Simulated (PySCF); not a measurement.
What does the GFN2-xTB structure of `CCSCCCF` look like in three dimensions?

Z-matrix in Å and degrees, rows numbered from 1:
```
C 
C   1  1.5164
S   2  1.8268  1  113.55
C   3  1.8221  2  102.47  1   -63.41
C   4  1.5216  3  112.93  2   -68.97
C   5  1.5222  4  111.28  3  -175.13
F   6  1.3753  5  110.24  4   -65.55
H   1  1.0883  2  109.54  3  -172.11
H   1  1.0879  2  111.31  3    68.49
H   1  1.0878  2  110.36  3   -52.41
H   2  1.0897  1  110.75  3   115.85
H   2  1.0899  1  111.72  3  -122.78
H   4  1.0902  3  104.16  2   170.93
H   4  1.0890  3  108.67  2    55.08
H   5  1.0910  4  109.83  3   -54.74
H   5  1.0919  4  110.00  3    64.67
H   6  1.0947  5  111.34  4   176.36
H   6  1.0949  5  111.72  4    52.78
```

Of the pairs four or more bonds apart, H9···H14 is among the closest relative to their van der Waals radii: 2.25 Å, 94 % of the sum of Bondi's values.

The geometry is computed with GFN2-xTB (gas phase).

Point group: C1 (no symmetry element, even within 0.4 Å). No frequency check. The numbers are those of one conformer (C1–C2–S3–C4 -63°, C2–S3–C4–C5 -69°, S3–C4–C5–C6 -175°, C4–C5–C6–F7 -66°).

Run time: the PBE0/pcSseg-1 NMR shielding run behind this (18 atoms in its input) took 21 s on one thread (processor not recorded).
